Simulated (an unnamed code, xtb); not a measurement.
# Ranking isomers of C6H14O2

6 gas-phase structures of C6H14O2, from a drawn sample of its isomers (lower ones may exist). Each was relaxed with GFN2-xTB; where two conformers were screened, the lower at r2SCAN-D4/def2-SVP is listed:

A. `CC[C@@H](OC)[C@H](C)O`, a singlet
B. `CC(C)[C@](C)(O)CO`, a singlet
C. `CC[C@](C)(CO)OC`, a singlet
D. `CC[C@@H](CO)[C@H](C)O`, a singlet
E. `CCOC(C)(C)CO`, a singlet
F. `CC(C)OCCCO`, a singlet

Question: Estimate their order in r2SCAN-D4/def2-SVP energy at these geometries, lowest first.

Answer: Calculated order at r2SCAN-D4/def2-SVP: B (0.0), D (3.8), E (6.2), F (7.7), A (8.8), C (10.1) kcal/mol.

Energies above the lowest of each column, in kcal/mol; the last columns are at PBE0-D3(BJ)/def2-SVP geometries and were run for some of them only (a dash: not run or not comparable):

```csv
structure,GFN2-xTB,HF/STO-3G,r2SCAN-D4/def2-SVP,PBE0-D3(BJ)/def2-SVP,PBE0-D4/def2-TZVP
B,0.0,6.5,0.0,0.0,0.0
D,1.1,6.8,3.8,3.0,3.0
E,2.0,1.5,6.2,6.9,7.0
F,2.5,0.0,7.7,7.6,7.7
A,4.1,3.4,8.8,9.0,9.3
C,4.2,5.0,10.1,–,–
```

PBE0-D4/def2-TZVP puts B lowest of those it was run on; HF/STO-3G picks F. Some further structures that were screened fall inside this span and aren't listed. Flexible structures stand in one conformer each, not always the lowest. Frequencies (GFN2-xTB) were run for A, B, D, E, F alone.

Over these structures GFN2-xTB departs from r2SCAN-D4/def2-SVP by 1.6 kcal/mol on average once a common shift is removed. The r2SCAN-D4/def2-SVP energy: about 2.5 s on a shared host (unnamed code).

Hardware for the timed runs behind this: 2 threads of Intel Xeon 6975P-C (Granite Rapids). The machines were shared, and the unnamed code was a development build.
